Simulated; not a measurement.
Results of a calculation; reference values are marked as such.
Exchange energies: the exact (Fock) value of the Kohn-Sham orbitals and density-functional approximations, in hartree. Species: Nb40+ 1s1; Li [He] 2s1; B2+ [He] 2s1. Code: a radial shooting solver on a logarithmic mesh with Libxc functionals. Model: non-relativistic Kohn-Sham, exchange-only B88, spin-polarised, spherical densities, point nucleus. Every spin shell is full or empty, so the densities are truly spherical. Functionals are evaluated on that one density, not self-consistently.

[
 {"functional": "exact", "Nb40+": "-12.8078", "Li": "-1.76993", "B2+": "-3.22077"},
 {"functional": "LDA", "Nb40+": "-10.986", "Li": "-1.5307", "B2+": "-2.7907"},
 {"functional": "PBE", "Nb40+": "-12.540", "Li": "-1.7506", "B2+": "-3.1805"},
 {"functional": "PBEsol", "Nb40+": "-11.997", "Li": "-1.6723", "B2+": "-3.0411"},
 {"functional": "PW91", "Nb40+": "-12.578", "Li": "-1.7564", "B2+": "-3.1907"},
 {"functional": "WC", "Nb40+": "-12.291", "Li": "-1.7136", "B2+": "-3.1148"},
 {"functional": "B86b", "Nb40+": "-12.662", "Li": "-1.7669", "B2+": "-3.2096"},
 {"functional": "G96", "Nb40+": "-12.756", "Li": "-1.7709", "B2+": "-3.2180"},
 {"functional": "EV93", "Nb40+": "-13.282", "Li": "-1.8567", "B2+": "-3.3650"},
 {"functional": "APBE", "Nb40+": "-12.737", "Li": "-1.7789", "B2+": "-3.2311"},
 {"functional": "TPSS", "Nb40+": "-12.808", "Li": "-1.7783", "B2+": "-3.2331"},
 {"functional": "revTPSS", "Nb40+": "-12.808", "Li": "-1.7762", "B2+": "-3.2290"},
 {"functional": "SCAN", "Nb40+": "-12.808", "Li": "-1.7729", "B2+": "-3.2189"},
 {"functional": "MS2", "Nb40+": "-12.808", "Li": "-1.7810", "B2+": "-3.2358"},
 {"functional": "MVS", "Nb40+": "-12.808", "Li": "-1.7723", "B2+": "-3.2153"}
]

Time and hardware: 3 timed runs behind this took 0.1 to 0.14 s of wall time each, on one thread (processor not recorded).
